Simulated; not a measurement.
**Reading a saddle point**

A first-order saddle point of CH$_{10}$FNSi, closed shell, PBE0-D4/def2-TZVP, with one imaginary mode of 549i cm⁻¹:

```
14
angstrom
Si -1.0414 0.2814 -0.6506
H -0.4645 -1.1721 -0.0846
H -1.5625 -0.6503 -1.7414
H -2.3138 1.0637 -0.5066
C 0.3519 1.1429 -1.5713
H 0.4710 -0.1511 2.0034
F -0.6229 0.8150 0.9703
H 0.1903 -1.2596 0.8111
N 0.7939 -1.1129 1.8324
H 1.1313 0.4286 -1.8526
H -0.0378 1.5714 -2.4984
H 0.8071 1.9428 -0.9844
H 1.7986 -1.1534 1.7070
H 0.4989 -1.7469 2.5660
```

Computed with an electronic-structure code (basis: def2-TZVPP and def2-QZVPP); correlated methods freeze the cores. Extrapolation: Hartree–Fock as exp(−7.88 √X), correlation as X^−2.97.

Q: Which contacts change along the imaginary mode, and what lies on either side? (A judgement: the text doesn't fix the answer.)

A: By the calculation: The step is CH₆Si ([CH3][SiH3]) + NH₃ + HF → CH₅FSi ([CH3][SiH2][F]) + NH₃ + H₂, with the molecules in contact on both sides. Shortening one way: Si1–F7, H2–H8, H6–N9; lengthening the same way: Si1–H2, H6–F7, H8–N9.
```
  pair  one side (Å)  saddle (Å)  other side (Å)
Si1–F7          3.70        1.76            1.61
 H2–H8          2.35        1.11            0.75
 H6–N9          1.61        1.03            1.01
Si1–H2          1.49        1.66            4.18
 H6–F7          0.97        1.79            2.34
 H8–N9          1.01        1.20            2.67
```

Q: Which side is lower, and how far does the saddle lie above each? (To be estimated.)

A: The calculation gives: The side with Si1–F7, H2–H8, H6–N9 short is lower by 16.75 kcal/mol; the saddle lies 47.04 kcal/mol above it and 30.28 kcal/mol above the other (CCSD(T) at an estimated basis limit (MP2 extrapolated from triple and quadruple zeta, plus CCSD(T) − MP2 in triple zeta); electronic energies).

No T1 diagnostic of these runs exceeds 0.011.

Labels in which every atom is bracketed show which atoms are joined, not bond orders.

For scale, one of the runs: CCSD(T)/def2-TZVPP, 275 basis functions, launched by `dft run in.yaml --threads 8 --pin off --events-out ev --progress --plain --max-ram 19148MiB`. The run took 110 s on 8 CPU threads of an Arm Neoverse V2 (shared host), with 7.7 GiB of host memory at its peak.
